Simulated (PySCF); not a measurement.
Species: C6H9NS.
SMILES with atom numbers: `[CH3:1][CH:2]([CH3:3])[c:4]1[cH:5][cH:6][s:7][n:8]1` (hydrogens: H9, H10, H11 on C1; H12 on C2; H13, H14, H15 on C3; H16 on C5; H17 on C6)

Vertical excitations from PySCF (density fitting, frozen core in the response, grid level 2 and gas phase unless stated; continuum runs use non-equilibrium linear response for the excitations) on a GFN2-xTB geometry. Reference run:

```tsv
settings	S1, eV (f)	S2, eV (f)	S3, eV (f)	S4, eV (f)	S5, eV (f)	S6, eV (f)	T1, eV (Tamm–Dancoff)	mean α (au)
PBE0/def2-SVPD, full TDDFT, 8 singlets	5.68 (0.002)	5.71 (0.165)	6.09 (0.000)	6.33 (0.043)	6.75 (0.001)	6.96 (0.001)	4.15	93.5
```

Task: What do these settings give: PBE0/pcseg-1, fitting basis def2-qzvpp-jkfit, damping 0.2 at the start, DIIS from the seventh cycle, full TDDFT, 25 singlets?

Result: 
```csv
settings,"S1, eV (f)","S2, eV (f)","S3, eV (f)","S4, eV (f)","S5, eV (f)","S6, eV (f)","T1, eV (Tamm–Dancoff)",mean α (au)
"PBE0/pcseg-1, fitting basis def2-qzvpp-jkfit, damping 0.2 at the start, DIIS from the seventh cycle, full TDDFT, 25 singlets",5.73 (0.003),5.81 (0.163),6.29 (0.000),6.44 (0.052),6.89 (0.001),7.21 (0.020),4.21,83.0
```

S1 moves by +0.05 eV. States are counted by energy in each run and needn't keep their character from row to row.

Task: Give the leading configurations of S1 (H = HOMO, L = LUMO) and the HOMO–LUMO gap of each run.

Result: 
```json
{"settings": "PBE0/def2-SVPD, full TDDFT, 8 singlets", "S1 configurations (weight)": "H−2→L 0.97", "S1 (eV)": "5.68", "orbital gap (eV)": "6.50", "S1 − gap (eV)": "-0.82"}
{"settings": "PBE0/pcseg-1, fitting basis def2-qzvpp-jkfit, damping 0.2 at the start, DIIS from the seventh cycle, full TDDFT, 25 singlets", "S1 configurations (weight)": "H−2→L 0.98", "S1 (eV)": "5.73", "orbital gap (eV)": "6.59", "S1 − gap (eV)": "-0.86"}
```

The values belong to the conformer `[CH3:1][CH:2]([CH3:3])[c:4]1[cH:5][cH:6][s:7][n:8]1`: C1–C2–C4–C5 -61°.

Wall-clock times with 17 atoms in the input: TDDFT PBE0/pcseg-1, 53 s on one thread of Arm Neoverse V1; TDDFT PBE0/def2-SVPD, 71 s on one thread (processor not recorded). Each time covers all that its run computed. Some hosts were shared with other jobs, which can slow a run.
